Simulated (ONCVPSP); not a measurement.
**LDA (Perdew-Zunger) ONCV dataset for Tm, fully relativistic all-electron reference.**

thulium (Tm), optimised norm-conserving Vanderbilt (ONCV), made with ONCVPSP 4.0.1 (LDA (Perdew-Zunger), fully relativistic). Core [Kr] 4d10, reference 4f13 5s2 5p6 6s1.75 6p0.25. Waves: 5s+6s: rc 2.15 bohr, ncon 4, nbas 8, qcut 4.3 1/bohr, 2 projectors; 5p+6p: rc 2.65 bohr, ncon 4, nbas 7, qcut 6.6 1/bohr, 2 projectors; d scattering state at 0.24 Ha: rc 2.70 bohr, ncon 4, nbas 9, qcut 3.6 1/bohr, 3 projectors, debl 3.2 Ha; 4f: rc 0.65 bohr, ncon 3, nbas 7, qcut 18.8 1/bohr, 3 projectors, debl 1.9 Ha. Local part: polynomial inside 0.60 bohr (lpopt 5, dvloc0 4 Ha). Core correction: polynomial model core, fcfact 0.35.

Open shells are filled in proportion to 2j + 1.

In the d channel the program set the typed energies aside and used 0.050, 3.250, 6.450 Ha (j = l + 1/2; the other j can differ).

All-electron outer shells of the reference configuration (LDA (Perdew-Zunger), scalar-relativistic, ld1.x):

| shell | level (eV) | outermost node (bohr) | outermost maximum (bohr) |
| --- | --- | --- | --- |
| 4d | -171.86 | 0.24 | 0.50 |
| 5s | -53.96 | 0.59 | 1.10 |
| 5p | -27.47 | 0.64 | 1.26 |
| 6s | -4.28 | 1.49 | 3.25 |
| 4f | -3.72 | – | 0.49 |
| 6p | -1.37 | 1.84 | 4.67 |

(1) What does a ghost test show?

Results:

(1) Ghosts flagged at negative energy: s at -644.6 eV, p3/2 at -312.7 eV, d5/2 at -112.7 eV, p1/2 at -261.4 eV, d3/2 at -86.9 eV; GHOST(+) flagged for s at 77.7 eV, f7/2 at 248.0 eV, f5/2 at 264.0 eV. A true bound ghost makes a file unfit for plane-wave use.

Tests left out (the all-electron energies of this program are off by 10 to 40 meV for near-neutral 4f atoms).

The ONCVPSP run behind this took 15 s on one thread (processor not recorded).
